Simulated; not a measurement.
Neutral thorium, configuration [Rn] 6d2 7s2 (the NIST ground configuration).

Calculated with a radial shooting solver on a logarithmic mesh with Libxc functionals: Dirac Kohn-Sham, BLYP, spin-unpolarised, spherical densities, finite nucleus; open shells are shared between the two j in proportion to 2j + 1; Fermi nuclear charge, rms radius 5.7848 fm.

Energy parts (eV):
| part | energy |
|---|---|
| total | -721737.69 |
| kinetic | 872799.79 |
| electron-nucleus | -1852163.33 |
| Hartree | 270158.49 |
| exchange-correlation | -12532.63 |

Orbitals (lengths in bohr, moments of r in powers of bohr; r(max) is where P^2 peaks):
\begin{tabular}{lrrrrrr}
orbital & occ. & eigenvalue (eV) & <1/r> & <r> & <r^4> & r(max) \\ \hline
1s1/2 & 2 & -109673.2 & 117.8 & 0.01411 & 2.205e-07 & 0.008453 \\
2s1/2 & 2 & -20316.90 & 29.66 & 0.05847 & 0.00003024 & 0.05021 \\
2p1/2 & 2 & -19595.80 & 29.63 & 0.04745 & 0.00001738 & 0.03601 \\
2p3/2 & 4 & -16162.38 & 22.22 & 0.05741 & 0.00003170 & 0.04469 \\
3s1/2 & 2 & -5090.636 & 10.82 & 0.1521 & 0.001078 & 0.1416 \\
3p1/2 & 2 & -4758.829 & 10.73 & 0.1430 & 0.0009163 & 0.1311 \\
3p3/2 & 4 & -3972.524 & 8.776 & 0.1610 & 0.001421 & 0.1484 \\
3d3/2 & 4 & -3435.661 & 8.679 & 0.1390 & 0.0009054 & 0.1144 \\
3d5/2 & 6 & -3274.260 & 8.275 & 0.1443 & 0.001028 & 0.1190 \\
4s1/2 & 2 & -1278.999 & 4.632 & 0.3317 & 0.02219 & 0.3156 \\
4p1/2 & 2 & -1129.778 & 4.525 & 0.3303 & 0.02271 & 0.3116 \\
4p3/2 & 4 & -927.1086 & 3.850 & 0.3664 & 0.03399 & 0.3455 \\
4d3/2 & 4 & -686.2733 & 3.667 & 0.3643 & 0.03628 & 0.3337 \\
4d5/2 & 6 & -648.7812 & 3.526 & 0.3753 & 0.04063 & 0.3436 \\
4f5/2 & 6 & -332.8627 & 3.248 & 0.3677 & 0.04571 & 0.2941 \\
4f7/2 & 8 & -323.3055 & 3.195 & 0.3732 & 0.04834 & 0.2985 \\
5s1/2 & 2 & -281.2863 & 2.036 & 0.6982 & 0.4177 & 0.6610 \\
5p1/2 & 2 & -224.3369 & 1.925 & 0.7287 & 0.5090 & 0.6818 \\
5p3/2 & 4 & -177.8480 & 1.678 & 0.8078 & 0.7688 & 0.7537 \\
5d3/2 & 4 & -94.2024 & 1.452 & 0.9139 & 1.365 & 0.8217 \\
5d5/2 & 6 & -87.3645 & 1.401 & 0.9423 & 1.545 & 0.8457 \\
6s1/2 & 2 & -45.3939 & 0.8642 & 1.538 & 9.969 & 1.414 \\
6p1/2 & 2 & -28.9566 & 0.7653 & 1.719 & 16.31 & 1.545 \\
6p3/2 & 4 & -21.1010 & 0.6637 & 1.947 & 27.23 & 1.733 \\
7s1/2 & 2 & -4.2458 & 0.3086 & 4.089 & 552.3 & 3.519 \\
6d3/2 & 0.8 & -3.2075 & 0.4225 & 3.069 & 233.0 & 2.380 \\
6d5/2 & 1.2 & -2.6904 & 0.3989 & 3.251 & 301.5 & 2.491 \\
\end{tabular}

The highest occupied level is 6d5/2 at -2.690 eV. For comparison, the ionisation energy in NIST's Atomic Spectra Database is 6.307 eV (measured). In exact Kohn-Sham theory the highest level is minus the ionisation energy, but local and semilocal functionals leave it too shallow, through self-interaction and a potential that decays too fast; potentials with the right tail come closer. Summed over all electrons, <r^2> = 111.2 bohr^2, which gives a Langevin (diamagnetic) susceptibility term of -88.1 x 10^-6 cm^3/mol.

Beside tabulated values, note that spin-unpolarised runs miss the spin-polarisation part of the exchange energy of open shells.

Run time: the run behind this took 0.18 s on one thread (processor not recorded).
